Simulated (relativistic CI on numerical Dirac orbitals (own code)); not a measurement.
**Sensitivity of the levels of Fl XXIII to α and to the nuclear radius**

Computed by Dirac-Coulomb-Breit CI, separate exchange-only KLI orbitals for each configuration, derivatives by finite differences, unscaled Slater integrals, QED left out (own radial code, finite nucleus).

Configurations in the expansion (outside the closed core [Rn]): 5f6, 5f5 7s, 5f4 7s2. Levels of other configurations are missing.

With x = (α/α₀)² − 1 an excitation energy changes as ω = ω₀ + qx; K = 2q/ω₀ is the relative enhancement. Terms are leading LS components, so labels can repeat. The field-shift factor is F = δν/δ⟨r²⟩ for the transition from the lowest level.

Lowest level 5f6 3P_0.

```csv
Level,ω₀ (cm⁻¹),q (cm⁻¹),F (GHz/fm²)
5f6 5D_1,51797.7,61260,42.3
5f6 7F_2,78881.5,75130,55.2
5f6 3H_6,85724.7,58350,48.1
5f6 7F_3,91602.1,73470,57
5f6 7F_4,100475.5,74040,59.2
5f6 5G_5,103074.7,71240,58.3
5f6 7F_0,115908.8,119600,85.8
5f6 7F_2,125973.0,103700,79.8
5f6 5G_6,134152.0,120700,90.2
5f6 7F_3,135863.9,115600,88
5f6 7F_1,141028.3,126900,94.9
5f6 7F_4,144378.5,119100,91.6
5f6 7F_5,147503.7,120400,92.9
```

At this charge energies of transitions that change n are usually good to better than 1 %, and those within a shell (Δn = 0) to a few per cent. Terms inside the open d or f shell come out 10 to 20 % too wide with unscaled integrals.

Which transition from the lowest level has the largest |K|?

5f6 5D_1 at 51797.7 cm⁻¹, K = 2.37.
